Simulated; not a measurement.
System: CH2Br, charge 0, doublet. CH2Br (SMILES [CH2]Br, doublet).
B3LYP-D3(BJ)/def2-TZVP minimum from the program:
```
C
H 1 1.0763
H 1 1.0763 2 124.53
Br 1 1.8555 2 117.73 3 180.00
```
Charge 0, spin multiplicity 2.

Atomisation energy term by term, kcal/mol (programs: the program). Radicals and triplets start from unrestricted determinants; spin-orbit coupling is neglected. Cores are frozen in correlated methods (noble-gas shells, and filled d and f shells in the p block). No relativity. CBS(X,Y): correlation extrapolated as X^-3, Hartree-Fock from the larger set (Q,5: extrapolated as (X+1)exp(-9√X)). A bracket is a step between two methods taken in the basis named. For partners of very few electrons the exact lower level stands in for a higher one. Spin-orbit terms, left out, reach several kcal/mol for Br and I, and more for heavier atoms.

| term | basis | kcal/mol |
|---|---|---|
| Hartree-Fock | CBS(cc-pVQZ,cc-pV5Z) | 202.70 |
| CCSD correlation | CBS(cc-pVQZ,cc-pV5Z) | 68.06 |
| (T) | CBS(cc-pVQZ,cc-pV5Z) | 4.76 |
| CCSDT(Q) - CCSD(T) | cc-pVTZ | 0.21 |
| CCSDTQ - CCSDT(Q) | cc-pVDZ | -0.03 |
| minus zero-point energy | B3LYP-D3(BJ)/def2-TZVP, harmonic | -13.81 |
| sum: D0 |  | 261.9 |

The step beyond CCSD(T) by other levels: CCSDTQ in cc-pVDZ 0.30; CCSDT(Q) in cc-pVDZ 0.33 kcal/mol.
